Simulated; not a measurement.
CH8AlNSi can be A, `N[CH]([AlH2])[SiH3]`, or B, `C[SiH2][NH][AlH2]`.

Calculated with an electronic-structure code (gas phase, PBE0-D4/def2-TZVP geometries, no zero-point term in ΔE). CCSD(T)/CBS is the MP2 limit (def2-TZVPP, def2-QZVPP) plus CCSD(T) − MP2 in def2-TZVPP, frozen cores. DFT in def2-TZVPP. B3LYP here is the variant with VWN-RPA as its local correlation; programs differ in this. One conformer a species, not always the lowest.

(1) Which isomer does CCSD(T)/CBS put lower? Give the gap. (Best estimate.)

(2) Give E(B) − E(A) in kcal/mol with ωB97M-V, HF/def2-TZVPP, r2SCAN-D4, PBE0-D4, CCSD/def2-TZVPP, MP2/def2-TZVPP, B3LYP. (An estimate is asked.)

Largest T1 diagnostic: 0.011.

## Answers

(1) The calculation gave: B, by 61.9 kcal/mol.

(2) The program gave: ωB97M-V -60.8, HF/def2-TZVPP -64.8, r2SCAN-D4 -61.8, PBE0-D4 -58.6, CCSD/def2-TZVPP -62.3, MP2/def2-TZVPP -63.5, B3LYP -61.6. None reverses the order clearly.

From PBE to PBE0 (25 % exact exchange), in def2-TZVPP and without D4, E(B) − E(A) moves by −1.5 kcal/mol. In def2-TZVPP, CCSD(T) changes the Hartree–Fock value by +3.1 kcal/mol (the triples alone add +0.5 kcal/mol) and MP2 changes it by +1.3 kcal/mol.

Wall times of runs on species here (12 atoms): PBE0-D4/def2-TZVPP single point (2 runs), 2.8 to 3.2 s each; wB97M-V/def2-TZVPP single point (2 runs), 11 to 12 s each; MP2/def2-QZVPP single point (2 runs), 21 to 28 s each; CCSD(T)/def2-TZVPP single point (2 runs), 1.7 to 1.8 min each. They ran on 4 threads of Arm Neoverse V1. The hosts were shared, and the program was a development build.
